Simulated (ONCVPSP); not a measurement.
**Cutoff test, Po, ONCV**

ONCVPSP 4.0.1 input, shortened (lines: element, Z, core and valence counts, functional; n l f; lmax; l rc ep ncon nbas qcut; lloc lpopt rc5 dvloc0; l nproj debl; icmod fcfact rcfact), PBEsol, fully relativistic:

```
  Po 84.00   12    3  -116133      upf
    1    0    2.00
    2    0    2.00
    2    1    6.00
    3    0    2.00
    3    1    6.00
    3    2   10.00
    4    0    2.00
    4    1    6.00
    4    2   10.00
    4    3   14.00
    5    0    2.00
    5    1    6.00
    5    2   10.00
    6    0    2.00
    6    1    4.00
    2
    0    1.80    0.00    4    8    3.00
    1    2.50    0.00    4    8    2.60
    2    1.10    0.00    4    9    7.90
    4    5    1.05    0.00
    0    2    3.90
    1    2    1.40
    2    2    2.20
    0    0.00    0.00
```

Open shells are filled in proportion to 2j + 1.

Question: For each optimised wave give the share of its norm inside rc, the residual kinetic energy above qcut (Ha) and the cutoffs (Ha) for errors of 10, 1, 0.1 and 0.01 mHa per electron.

Answer:

```csv
wave,norm inside rc,residual KE,10 mHa,1 mHa,0.1 mHa,0.01 mHa
6s,0.384,2.2e-02,5.9,37.7,51.1,58.6
s projector 2,0.100,3.2e-01,14.7,36.0,54.4,77.5
6p j=3/2,0.394,3.5e-03,1.6,9.5,29.8,34.9
p projector 2 j=3/2,0.126,1.6e-02,3.8,9.7,21.4,33.5
6p j=1/2,0.550,2.2e-03,1.9,9.0,30.0,35.3
p projector 2 j=1/2,0.120,7.1e-03,3.0,7.9,23.3,37.2
5d j=5/2,0.466,4.0e-04,21.6,26.7,119.2,246.6
d projector 2 j=5/2,0.094,1.8e-04,20.0,25.6,96.0,308.3
5d j=3/2,0.503,3.7e-04,22.9,28.0,101.3,243.9
d projector 2 j=3/2,0.094,1.7e-04,21.4,26.8,38.0,293.2
```

The occupied waves need 38 Ha and 119 Ha for 1 and 0.1 mHa. Note: ghosts flagged at negative energy: s at -213.7 eV, p3/2 at -115.9 eV, p1/2 at -89.9 eV; GHOST(+) flagged for s at 156.7 eV. A true bound ghost makes a file unfit for plane-wave use.

Time and hardware: the ONCVPSP run behind this took 8.2 s (wall time) on one thread (processor not recorded).
